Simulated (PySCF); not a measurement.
One of the candidates below gave these computed data.

All candidates are C6H7FSi.

| technique | computed result |
| --- | --- |
| 1H NMR | chemical shifts (computed TMS as zero) by class: 6.79 (1 H), 6.51 (1 H), 6.28 (1 H), 6.02 (1 H), 5.85 (1 H), 5.24 (2 H) ppm [GIAO PBE0/pcSseg-1] |
| 13C NMR | chemical shifts (computed TMS as zero) by class: 149.0 (1 C), 136.2 (1 C), 131.9 (1 C), 124.9 (1 C), 103.9 (1 C), 96.8 (1 C) ppm [GIAO PBE0/pcSseg-1] |
| Polarisability | 104.8 au [CAM-B3LYP/def2-SVPD] |
| Dipole | 1.84 D [CAM-B3LYP/def2-SVPD] |
| Rotational structure | rotational constants A, B, C: 4.300, 0.676, 0.599 GHz [GFN2-xTB] |
| Triplet | lowest triplet excitation (Tamm–Dancoff): 3.10 eV [TDA CAM-B3LYP/def2-SVPD] |
| UV, strongest line | among the 8 lowest singlet transitions: S4 at 6.23 eV (199 nm, f = 0.711) [TDDFT CAM-B3LYP/def2-SVPD] |

Gas-phase values; electronic properties from PySCF, density fitting. Levels stand in brackets. The structure is a single GFN2-xTB conformer in the gas phase; no vibrational or solvent corrections. GFN2-xTB frequencies show an imaginary mode (21i cm⁻¹), so this geometry is no minimum at that level. NMR values are class means; diastereotopic atoms form classes of their own.

Question: Which candidate is it?
A. `FCC#CC1=CC[SiH2]1`
B. `FC[SiH2]C#CC1=CC1`
C. `FC=C1C=C[SiH2]C=C1`
D. `C=CC#CC(=C)[SiH2]F`

Answer: D. It is `C=CC#CC(=C)[SiH2]F`. Numbering: `[CH2:1]=[CH:2][C:3]#[C:4][C:5](=[CH2:6])[SiH2:7][F:8]`. Its formula, C6H7FSi, gives 4 degrees of unsaturation: 0 rings and 4 π bonds in the structure found. 6 carbons fall into 6 classes; from least to most shielded: terminal =CH2 carbon [C6] (149.0 ppm), terminal =CH2 carbon [C1] (136.2 ppm), fully substituted alkene carbon [C5] (131.9 ppm), alkene CH carbon [C2] (124.9 ppm), alkyne carbon [C3] (103.9 ppm), alkyne carbon [C4] (96.8 ppm). Hydrogen classes from least to most shielded: 1 H on a terminal =CH2 carbon, C6 (6.79 ppm), 1 H on a terminal =CH2 carbon, C6 (6.51 ppm), 1 H on an alkene CH carbon, C2 (6.28 ppm), 1 H on a terminal =CH2 carbon, C1 (6.02 ppm), 1 H on a terminal =CH2 carbon, C1 (5.85 ppm), 2 H on a fluorine-bound silicon, Si7 (5.24 ppm). The optimised geometry has point group C1 and is an asymmetric top.

The others, at the same levels:
- `FC[SiH2]C#CC1=CC1` fails: its computed 13C shifts are 126.2 (1 C), 113.2 (1 C), 110.9 (1 C), 105.5 (1 C), 78.5 (1 C), 14.4 (1 C) ppm, 1H shifts are 7.36 (1 H), 5.11 (2 H), 4.77 (2 H), 1.48 (2 H) ppm and strongest line among the 8 lowest singlet transitions is S7 at 7.25 eV (171 nm, f = 0.444) (against S4 at 6.23 eV).
- `FCC#CC1=CC[SiH2]1` fails: its computed 13C shifts are 163.1 (1 C), 133.9 (1 C), 96.6 (1 C), 96.2 (1 C), 74.6 (1 C), 19.2 (1 C) ppm, 1H shifts are 7.16 (1 H), 5.55 (2 H), 5.09 (2 H), 1.97 (2 H) ppm and lowest triplet excitation (Tamm–Dancoff) is 3.39 eV (against 3.10 eV).
- `FC=C1C=C[SiH2]C=C1` fails: its computed 13C shifts are 168.1 (1 C), 147.2 (1 C), 144.0 (1 C), 129.1 (1 C), 127.9 (1 C), 126.8 (1 C) ppm, 1H shifts are 7.89 (1 H), 7.02 (1 H), 7.02 (1 H), 6.45 (1 H), 6.29 (1 H), 4.85 (2 H) ppm and lowest triplet excitation (Tamm–Dancoff) is 2.82 eV (against 3.10 eV).

Each candidate is one conformer, not necessarily the lowest. The conformers computed, where there is a choice (atom-mapped SMILES and torsion angles):
- `[CH2:1]=[CH:2][C:3]#[C:4][C:5](=[CH2:6])[SiH2:7][F:8]`: C4–C5–Si7–F8 179°
- `[F:1][CH2:2][SiH2:3][C:4]#[C:5][C:6]1=[CH:7][CH2:8]1`: F1–C2–Si3–C4 178°

Wall time of the runs with 15 atoms in the input: PBE0/pcSseg-1 NMR shielding (4 runs), 27 to 56 s each; TDDFT CAM-B3LYP/def2-SVPD (4 runs), 63 s to 1.7 min each. They ran on one thread of Arm Neoverse N1 or Arm Neoverse V1. The times give a sense of scale, and aren't a controlled comparison. The hosts were shared, so the times are rough.
